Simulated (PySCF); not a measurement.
# From a computed spectrum to the compound

A species of 10 atoms with charge 1 has these harmonic modes (BP86, small Gaussian bases with core potentials, PySCF 2.14.0):

```csv
cm⁻¹,km/mol,symmetry
53,0.0,b1
84,2.2,a1
88,6.6,e
88,6.6,e
115,0.0,b2
158,3.6,e
158,3.6,e
222,2.9,e
222,2.9,e
258,0.0,a2
289,0.0,b1
306,1.2,e
306,1.2,e
323,4.0,a1
392,0.0,b2
453,0.0,b1
461,21.6,e
461,21.6,e
492,1.3,a1
1038,53.1,a1
2064,0.0,b1
2068,803.3,e
2068,803.3,e
2116,39.4,a1
```

Task: Which species is it, and in which structure?

Result: [ReO(CN)4]+ (singlet):
```xyz
10

Re    0.0000    0.0000    0.1935
O     0.0000    0.0000    1.8706
C     1.9174    0.0000   -0.4799
N     3.0738    0.0000   -0.7686
C     0.0000    1.9174   -0.4799
N     0.0000    3.0738   -0.7686
C    -1.9174    0.0000   -0.4799
N    -3.0738    0.0000   -0.7686
C     0.0000   -1.9174   -0.4799
N     0.0000   -3.0738   -0.7686
```
Ideal gas at 298.15 K and 1 bar: S = 460.4 J/(mol K), Cp = 170.3 J/(mol K), H − H(0 K) = 35.1 kJ/mol (rigid rotor, harmonic modes, spin degeneracy alone; the modes under 60 cm⁻¹ make these uncertain). 
 This is one of several that fit.

Timing: the PySCF run behind this (10 atoms in its input) took 1.7 min on 4 threads of Arm Neoverse V1. The host was shared with other jobs, which can slow a run.
